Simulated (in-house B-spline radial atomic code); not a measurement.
Ac⁺. Computed with a B-spline radial atomic code. Model: all-electron spherical atom, spin shells full or empty, radial basis limit, no spin-orbit coupling, Breit or QED, empty-state partial waves extrapolated as (l+1/2)^-4, RPA, G0W0 and static COHSEX of the highest shell as one setting changes (uncorrelated shells keep exact exchange).

Without the two-electron picture change, core correlation of heavy ions comes too large.

Given: element Ac; charge 1; filled core Rn; hamiltonian one-electron scalar X2C; mean-field start HSE06; highest l of empty states 9; nuclear rms radius 5.6697 fm; highest mean-field shell 7s.

Shell: 7s 1 1 (electrons up and down).

| lowest nl shells left uncorrelated | RPA correlation energy (hartree) | G0W0 level (eV) | G0W0 minus most complete (meV) | COHSEX level (eV) | removal by RPA minus most complete (meV) |
| --- | --- | --- | --- | --- | --- |
| 0 | -7.821 | -12.001 | 0 | -13.812 | 0 |
| 1 | -7.5471 | -12.001 | 0 | -13.812 | 0 |
| 2 | -7.3251 | -12.001 | -0.2 | -13.813 | 0.2 |
| 3 | ? | ? | ? | ? | ? |
| 4 | -6.4827 | -12.001 | -0.8 | -13.815 | 0.8 |
| 5 | -5.8516 | -12.001 | -0.5 | -13.814 | 0.3 |
| 6 | -4.792 | -11.999 | 1.6 | -13.81 | -0.7 |
| 7 | -4.6061 | -12.003 | -2.5 | -13.821 | 2.6 |
| 8 | -4.0437 | -12.003 | -2.4 | -13.821 | 0.7 |
| 9 | -3.073 | -11.997 | 3.6 | -13.811 | -2.4 |
| 10 | -1.6785 | -11.975 | 25.3 | -13.774 | -11.6 |
| 11 | ? | ? | ? | ? | ? |
| 12 | -1.1436 | -11.968 | 32.9 | -13.766 | -14.8 |
| 13 | -0.40803 | -11.862 | 138.3 | -13.611 | -75.8 |
| 14 | -0.31341 | -11.848 | 152.2 | -13.598 | -88.4 |
| 15 | -0.058892 | -11.443 | 558 | -13.057 | -512.6 |

Problem. What follows for lowest nl shells left uncorrelated = 11?

Solution. RPA correlation energy -1.5476 hartree; G0W0 level -11.98 eV; G0W0 minus most complete 20.8 meV; COHSEX level -13.785 eV; removal by RPA minus most complete -7 meV.

Problem. What follows for lowest nl shells left uncorrelated = 3?

Solution. RPA correlation energy -6.6854 hartree; G0W0 level -12 eV; G0W0 minus most complete 0.1 meV; COHSEX level -13.812 eV; removal by RPA minus most complete 0 meV.

Timing: 16 timed runs behind this took 6.6 to 34 s of wall time each (median 20 s), on one thread of Arm Neoverse N1. The hosts were shared, so the times are rough.
